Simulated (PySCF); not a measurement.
The multiplicity was assumed; other spin states weren't computed.

```xyz
10

Ga     0.9928     0.9883     0.9832
Ga     0.9834    -0.9901    -0.9908
Ga    -0.9909     0.9879    -0.9854
Ga    -0.9852    -0.9860     0.9930
O      2.1662    -0.0021    -0.0083
O      0.0021     2.1662    -0.0025
O      0.0083     0.0025     2.1662
O     -2.1662     0.0021     0.0083
O     -0.0021    -2.1662     0.0025
O     -0.0083    -0.0024    -2.1662
```

Charge 0, multiplicity 1.

Q: Give the Mulliken and meta-Löwdin atomic charges from PBE-D3(BJ)/def2-SVP // B3LYP-D3(BJ)/def2-SVP (PySCF).

A: 
```
atom  Mulliken (e)  meta-Löwdin (e)
----  ------------  ---------------
Ga1           0.73             0.94
Ga2           0.73             0.94
Ga3           0.73             0.94
Ga4           0.73             0.94
O5           -0.49            -0.63
O6           -0.49            -0.63
O7           -0.49            -0.63
O8           -0.49            -0.63
O9           -0.49            -0.63
O10          -0.49            -0.63
```
